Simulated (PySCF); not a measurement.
B3LYP has the VWN-RPA correlation part, as in Gaussian. Delta-SCF ions had no search for a lower state. Excitations are Tamm–Dancoff values on a coarser integration grid. The basis has no diffuse functions, so Rydberg states are missing or too high.

## C3H7N, SMILES `C/C=N\C` (charge 0, multiplicity 1)

Level of theory: B3LYP-D3(BJ)/def2-TZVP // PBE0-D4/def2-TZVP in PySCF.

```
Item                                                                      Value
--------------------------------------  ---------------------------------------
HOMO                                                                   -6.68 eV
dipole moment                                                            2.14 D
HOMO–LUMO gap                                                           6.44 eV
LUMO                                                                   -0.24 eV
S1 excitation (TDA)                                                     4.95 eV
S1 oscillator strength                                                    0.000
T1 excitation (TDA)                                                     4.12 eV
S1–T1 gap (TDA)                                                         0.83 eV
vertical ionisation energy (Delta-SCF)                                  9.17 eV
total energy                                                       -173.3410 Ha
cost                                    about 120 core-seconds (a rough figure)
```

Bonded distances (Å): C1–C2 1.496, C1–H5 1.094, C1–H6 1.094, C1–H7 1.089, C2–N3 1.262, C2–H8 1.094, N3–C4 1.448, C4–H9 1.096, C4–H10 1.096, C4–H11 1.090. Bond angles (°): C2–C1–H5 109.8, C2–C1–H6 109.7, C2–C1–H7 113.3, H5–C1–H6 106.5, H5–C1–H7 108.7, H6–C1–H7 108.7, C1–C2–N3 129.1, C1–C2–H8 115.0, N3–C2–H8 115.9, C2–N3–C4 119.6, N3–C4–H9 112.2, N3–C4–H10 112.1, N3–C4–H11 109.0, H9–C4–H10 107.7, H9–C4–H11 107.8, H10–C4–H11 107.8.
